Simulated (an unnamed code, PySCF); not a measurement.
Energy difference R1 + R2 → P1, each structure at its B3LYP-D3(BJ)/def2-TZVP stationary point, reached from a drawn start (curvature not checked).
R1: H4O4Si (SMILES O[Si](O)(O)O), charge 0, multiplicity 1.
R2: HF (SMILES F), charge 0, multiplicity 1.
P1, FH5O4Si (SMILES F.O[Si](O)(O)O) (charge 0, multiplicity 1):
```xyz
11

O      0.8721     1.4780    -1.1691
Si     0.4133     0.3684    -0.0664
O     -0.5515     1.0804     1.0267
O     -0.3779    -0.8116    -0.9353
O      1.6296    -0.3731     0.7194
H      1.0344     2.3774    -0.8743
H     -1.0535     0.5004     1.6110
H     -0.7965    -0.5203    -1.7518
H      2.1989    -0.9694     0.2269
F     -1.9268    -1.6288     1.0087
H     -1.4421    -1.5016     0.2041
```

P less R. No zero-point or thermal terms. One arrangement of each flexible species, with no search for the lowest. No counterpoise correction.

Frozen-core correlation throughout.

Codes used: unnamed code (Gaussian basis) for Hartree–Fock, density functionals and correlated methods; PySCF for the D3/D4 terms. Each number belongs to the level named beside it.

Total energies in hartree:

| structure | PBE/def2-TZVPPD | B3LYP-D3(BJ)/def2-TZVPPD | CCSD(T)/aug-cc-pV(D+d)Z |
|---|---|---|---|
| R1 | -592.704678 | -593.207152 | -591.939363 |
| R2 | -100.396644 | -100.495381 | -100.263640 |
| P1 | -693.114618 | -693.716838 | -692.217581 |

Work out the reaction energy at each level in kcal/mol (1 hartree = 627.50947 kcal/mol), and say how far PBE/def2-TZVPPD lies from CCSD(T)/aug-cc-pV(D+d)Z.


- PBE/def2-TZVPPD: (-693.114618) − (-592.704678) − (-100.396644) = -0.013296 hartree = -8.34 kcal/mol
- B3LYP-D3(BJ)/def2-TZVPPD: (-693.716838) − (-593.207152) − (-100.495381) = -0.014305 hartree = -8.98 kcal/mol
- CCSD(T)/aug-cc-pV(D+d)Z: (-692.217581) − (-591.939363) − (-100.263640) = -0.014578 hartree = -9.15 kcal/mol
PBE/def2-TZVPPD less CCSD(T)/aug-cc-pV(D+d)Z: 0.81 kcal/mol. CCSD(T)/aug-cc-pV(D+d)Z is the level counted from, the highest shown, and no exact or measured value.

The unnamed code is a quantum-chemistry and plane-wave program.
